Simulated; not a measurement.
One change: `C/C(F)=[CH]/[GeH3]` becomes `C/C(F)=[CH]\[ZnH]`.

PBE0-D4/def2-TZVP geometries, multiplicity 1.

Scalar relativity is left out up to krypton.

| property | `C/C(F)=[CH]/[GeH3]` |
| --- | --- |
| HOMO energy (PBE0/def2-TZVPP) / eV | -7.38 |
| HOMO energy (B3LYP/def2-TZVPP) / eV | -7.17 |
| HOMO–LUMO gap (PBE0/def2-TZVPP) / eV | 7.30 |
| HOMO–LUMO gap (B3LYP/def2-TZVPP) / eV | 6.86 |
| LUMO energy (PBE0/def2-TZVPP) / eV | -0.08 |
| HOMO energy (PBE/def2-TZVPP) / eV | -6.19 |

Question: What does the change do to each property? (Estimate.)

Answer: Computed: 
```json
{"property": "HOMO energy (PBE0/def2-TZVPP) / eV", "`C/C(F)=[CH]\\[ZnH]`": "-7.23", "shift": "0.15"}
{"property": "HOMO energy (B3LYP/def2-TZVPP) / eV", "`C/C(F)=[CH]\\[ZnH]`": "-7.02", "shift": "0.15"}
{"property": "HOMO–LUMO gap (PBE0/def2-TZVPP) / eV", "`C/C(F)=[CH]\\[ZnH]`": "6.45", "shift": "-0.85"}
{"property": "HOMO–LUMO gap (B3LYP/def2-TZVPP) / eV", "`C/C(F)=[CH]\\[ZnH]`": "5.98", "shift": "-0.88"}
{"property": "LUMO energy (PBE0/def2-TZVPP) / eV", "`C/C(F)=[CH]\\[ZnH]`": "-0.78", "shift": "-0.70"}
{"property": "HOMO energy (PBE/def2-TZVPP) / eV", "`C/C(F)=[CH]\\[ZnH]`": "-6.08", "shift": "0.11"}
```

With PBE0 the HOMO rises by 0.15 eV and the LUMO falls by 0.70 eV, so the gap narrows by about 0.85 eV. PBE moves the HOMO by 0.11 eV and ωB97M-V by 0.16 eV.

B3LYP here is the variant with VWN-RPA as its local correlation; programs differ in this.

Positive LUMOs are unbound, so they and the gaps depend on the basis.

Wall times of runs on species here (10 to 12 atoms): PBE0-D4/def2-TZVPP single point (2 runs), 3.9 to 4.1 s each; B97M-V/def2-TZVPP single point, 12 s; wB97M-V/def2-TZVPP single point (2 runs), 15 s each; PBE0-D4/def2-TZVP relaxation (2 runs), 33 s to 2.2 min each; PBE0-D4/def2-TZVP vibrational analysis, 3.8 min. They ran on 4 threads of Arm Neoverse V1. The hosts were shared, so the times are rough. The program was a development build.
